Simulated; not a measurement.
C7H12 can be A, `CC1=C(C)CCC1`, or B, `C[C@@]12CCC[C@@H]1C2`.

Calculated with an electronic-structure code (gas phase, PBE0-D4/def2-TZVP geometries, no zero-point term in ΔE). CCSD(T)/CBS adds triple-zeta CCSD(T) − MP2 to the extrapolated MP2 energy (def2 sets, frozen cores). DFT in def2-TZVPP. B3LYP here is the variant with VWN-RPA as its local correlation; programs differ in this.

Question: Which is lower in electronic energy at CCSD(T)/CBS, and by how much? (Best estimate.)

Answer: The calculation gave: A, by 8.9 kcal/mol.

Question: Give E(B) − E(A) in kcal/mol with MP2/def2-TZVPP, r2SCAN-D4, CCSD/def2-TZVPP, LDA (SPW92), PBE-D4, CCSD(T)/def2-TZVPP, B3LYP-D4. (Estimate.)

Answer: the program gave: MP2/def2-TZVPP 6.5, r2SCAN-D4 8.7, CCSD/def2-TZVPP 8.6, LDA (SPW92) 5.7, PBE-D4 9.1, CCSD(T)/def2-TZVPP 8.8, B3LYP-D4 12.2. None reverses the order clearly.

Largest T1 diagnostic: 0.010.

At CCSD(T), def2-SVP lies −1.7 kcal/mol from the extrapolated value and def2-TZVPP −0.1 kcal/mol. In def2-TZVPP, CCSD(T) changes the Hartree–Fock value by −3.5 kcal/mol (the triples alone add +0.2 kcal/mol) and MP2 changes it by −5.8 kcal/mol.

Wall times of runs on species here (19 atoms): B3LYP-D4/def2-TZVPP single point (2 runs), 6 to 17 s each; CCSD(T)/def2-TZVPP single point (2 runs), 17 to 37 s each. They ran on one NVIDIA H100 GPU, with 2 threads of AMD EPYC 7R13. The hosts and some GPUs were shared, so the times are rough. The program was a development build.
